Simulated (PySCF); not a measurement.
Lowest singlet excitation (eV) of eight silicon and germanium compounds: TDDFT-PBE beside TDDFT-PBE0, computed with PySCF for isolated molecules in the bases named; differences from unrounded values. The eight are the first of their class met in an unordered collection, after screening for sound electronic states; none was chosen by its value. Each molecule has one DFT geometry for both levels.

```tsv
molecule	basis	TDDFT-PBE0
[(Z)-prop-1-enyl]silane (C₃H₈Si), SMILES C/C=C\[SiH3]	def2-SVPD	6.54
ClF3H2Si2, SMILES F[Si]([SiH2]Cl)(F)F	def2-SVPD	6.40
CH8FNSi2, SMILES N[SiH2][SiH2]CF	def2-SVPD	5.41
CH6OSeSi, SMILES C[Se]O[SiH3]	def2-SVPD	3.46
Si(F)(OH)(SH)2 (FH3OS2Si), SMILES O[Si](F)(S)S	def2-SVPD	6.29
Ge(H)3(OSiH3) (GeH6OSi), SMILES [O]([SiH3])[GeH3]	def2-SVPD	6.60
Si(H)(F)(Cl)(OMe) (CH4ClFOSi), SMILES CO[SiH](F)Cl	def2-SVPD	8.02
germylsulfanylgermane (Ge2H6S), SMILES [GeH3][S][GeH3]	def2-SVPD	5.33
```

### Question
Estimate the TDDFT-PBE values and say how TDDFT-PBE differs from TDDFT-PBE0 over the set. (Estimate from the structure and the level; the computed values follow.)

### Answer

```
molecule                                                TDDFT-PBE  difference
------------------------------------------------------  ---------  ----------
[(Z)-prop-1-enyl]silane (C₃H₈Si), SMILES C/C=C\[SiH3]        6.19       -0.35
ClF3H2Si2, SMILES F[Si]([SiH2]Cl)(F)F                        5.85       -0.55
CH8FNSi2, SMILES N[SiH2][SiH2]CF                             4.78       -0.62
CH6OSeSi, SMILES C[Se]O[SiH3]                                3.23       -0.23
Si(F)(OH)(SH)2 (FH3OS2Si), SMILES O[Si](F)(S)S               5.65       -0.64
Ge(H)3(OSiH3) (GeH6OSi), SMILES [O]([SiH3])[GeH3]            5.86       -0.74
Si(H)(F)(Cl)(OMe) (CH4ClFOSi), SMILES CO[SiH](F)Cl           7.01       -1.01
germylsulfanylgermane (Ge2H6S), SMILES [GeH3][S][GeH3]       4.86       -0.48
```
TDDFT-PBE lies below TDDFT-PBE0 in 8 and above it in 0 of the eight; the mean signed difference is -0.58 and the largest -1.01 eV.
